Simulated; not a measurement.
Values are calculated unless marked as measured or tabulated.
Br34+, 1 electrons, occupied as 2s1 (not the ground configuration). Level of theory: Dirac Kohn-Sham, OLYP, spin-unpolarised, spherical densities, finite nucleus; Fermi nuclear charge, rms radius 4.1629 fm (a radial shooting solver on a logarithmic mesh with Libxc functionals).

Spin-orbit splittings of the eigenvalues, e(l+1/2) - e(l-1/2), with zeta = 2 splitting/(2l+1) and mean radii in bohr:

| shell | occ. | splitting (eV) | zeta (eV) | <r> j=l-1/2 | <r> j=l+1/2 |
|---|---|---|---|---|---|
| 2p | 0 | 73.01 | 48.68 | 0.1378 | 0.1411 |
| 3d | 0 | 6.526 | 2.610 | 0.3035 | 0.3053 |

Run time: the run behind this needed 0.03 s of wall time on one thread (processor not recorded).
